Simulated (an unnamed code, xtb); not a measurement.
C4H6Li+: which of two structures lies lower

Structure a: a singlet given by its coordinates. Structure b: a singlet given by its coordinates. Both are isolated ions in the gas phase, relaxed with PBE0-D3(BJ)/def2-SVP.

a (Å):

```xyz
11

C     1.2383    0.1822   -0.4061
C     1.3197   -0.5805   -1.5153
C     0.0365    0.3685    0.4292
C    -1.2330    0.1008    0.0636
Li   -0.2200    1.5014   -1.5316
H     2.1413    0.7022   -0.0650
H     0.4928   -1.2113   -1.8642
H     2.2560   -0.6508   -2.0755
H     0.2106    0.8005    1.4207
H    -1.4925   -0.3670   -0.8993
H    -2.0666    0.2684    0.7500
```

Close contacts (Å): C1–C2 1.35, C1–C3 1.48, C1–Li5 2.27, C2–Li5 2.59, C3–C4 1.35, C3–Li5 2.28, C4–Li5 2.35, C1–H6 1.10, C2–H7 1.10, C2–H8 1.09, C3–H9 1.10, C4–H10 1.10, C4–H11 1.09.

b (Å):

```xyz
11

C     0.6588    0.0216    0.7450
C     1.0850    1.4091    0.9106
C     0.2237   -1.1191    0.7009
C    -0.3859   -2.4453    0.7621
Li    1.7504   -0.9861   -0.8980
H     0.8922    2.0162    0.0130
H     0.5036    1.8520    1.7352
H     2.1488    1.4903    1.1810
H     0.3484   -3.2335    0.9878
H    -1.1270   -2.4465    1.5774
H    -0.9201   -2.7030   -0.1650
```

Close contacts (Å): C1–C2 1.46, C1–C3 1.22, C1–Li5 2.22, C3–C4 1.46, C3–Li5 2.21, C2–H6 1.10, C2–H7 1.10, C2–H8 1.10, C4–H9 1.10, C4–H10 1.10, C4–H11 1.10.

Which of the two would you expect CCSD(T)/def2-SVP + ΔMP2/def2-TZVPP electronic energies to favour?

Structure a; the calculation gives E(b) − E(a) = +6.2 kcal/mol.

The same difference at several levels:

```tsv
level	geometry	E(b) − E(a) (kcal/mol)	departure from the last row (kcal/mol)	job, with rough time for the two
PBE0-D3(BJ)/def2-SVP	PBE0-D3(BJ)/def2-SVP	+5.2	−1.0	optimisation, 92 s
HF/def2-SVP	PBE0-D3(BJ)/def2-SVP	+5.0	−1.2	part of the CCSD(T) run
MP2/def2-SVP	PBE0-D3(BJ)/def2-SVP	+2.7	−3.5	part of the CCSD(T) run
CCSD(T)/def2-SVP	PBE0-D3(BJ)/def2-SVP	+6.3	+0.1	single point
CCSD(T)/def2-SVP + ΔMP2/def2-TZVPP	PBE0-D3(BJ)/def2-SVP	+6.2		single point, 18 s
```

None of the levels shown reverses the order. The largest departure from CCSD(T)/def2-SVP + ΔMP2/def2-TZVPP is that of MP2/def2-SVP, 3.5 kcal/mol. Levels run at GFN2-xTB geometries aren't shown. The last row adds to CCSD(T) the change of the MP2 difference between the two basis sets, here −0.1 kcal/mol.

With harmonic frequencies from PBE0-D3(BJ)/def2-SVP (ideal gas, rigid rotor, one conformer each, 298.15 K, 1 atm): on the last row, ΔE + ΔZPE = +5.1 kcal/mol. A mode under 50 cm⁻¹ makes harmonic enthalpies and free energies unreliable, so none is given.

The correlated steps freeze 4 core orbitals; the last core shell of Li is correlated, in a basis made for valence electrons. Codes used: unnamed code; the last row on 2 threads of Arm Neoverse V2 on a shared host.

Cost: 15 timed runs behind this (inputs of 11 atoms), on 2 threads of Arm Neoverse V2. The machines were shared, so the times are rough. The unnamed code was a development build.
